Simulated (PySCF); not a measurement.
C2H7FS2Si. Atoms are numbered in the order given.

```xyz
13

Si     0.0787     0.4943    -0.5062
F      0.4573     0.4813    -2.0885
S      1.2574    -0.8769     0.6216
C      2.7672     0.1388     0.9069
S     -1.9604    -0.1101    -0.3931
C     -2.2149     0.0849     1.4216
H      0.3490     1.8720    -0.0150
H      3.3772    -0.4055     1.6400
H      3.3418     0.2561    -0.0217
H      2.5113     1.1258     1.3171
H     -2.1282     1.1384     1.7234
H     -1.4988    -0.5275     1.9852
H     -3.2362    -0.2624     1.6263
```

Geometry: B3LYP-D3(BJ)/def2-SVP. The values are those of a single conformer.

Calculation: PySCF with r2SCAN/def2-TZVP.

Atomic charges (e):

```
atom  meta-Löwdin  Löwdin    IAO  Mulliken
----  -----------  ------  -----  --------
Si1          0.94   -0.32   1.05      0.56
F2          -0.50   -0.02  -0.53     -0.32
S3          -0.18     [?]  -0.18     -0.21
C4          -0.39     [?]  -0.50     -0.29
S5          -0.17     [?]  -0.17     -0.21
C6          -0.39     [?]  -0.50     -0.29
H7          -0.13     [?]  -0.16     -0.05
H8           0.14    0.11   0.17      0.14
H9           0.13    0.11   0.16      0.14
H10          0.13    0.11   0.16      0.13
H11          0.13    0.11   0.16      0.13
H12          0.14    0.11   0.17      0.14
H13          0.14    0.12   0.17      0.14
```

Fill in the missing entries. (Estimate from the structure and the level; the computed values follow.)


- S3, Löwdin: 0.36
- C4, Löwdin: -0.50
- S5, Löwdin: 0.36
- C6, Löwdin: -0.50
- H7, Löwdin: -0.05

Give the Mayer and Wiberg (Löwdin basis) orders of the bonds. (Estimate from the structure and the level; the computed values follow.)


| bond | Mayer | Wiberg |
|---|---|---|
| Si1–F2 | 1.08 | 1.70 |
| Si1–S3 | 1.20 | 1.57 |
| S3–C4 | 0.98 | 1.43 |
| Si1–S5 | 1.19 | 1.57 |
| S5–C6 | 0.98 | 1.43 |
| Si1–H7 | 0.90 | 0.91 |
| C4–H8 | 0.96 | 0.94 |
| C4–H9 | 0.96 | 0.94 |
| C4–H10 | 0.96 | 0.94 |
| C6–H11 | 0.96 | 0.94 |
| C6–H12 | 0.95 | 0.94 |
| C6–H13 | 0.95 | 0.93 |
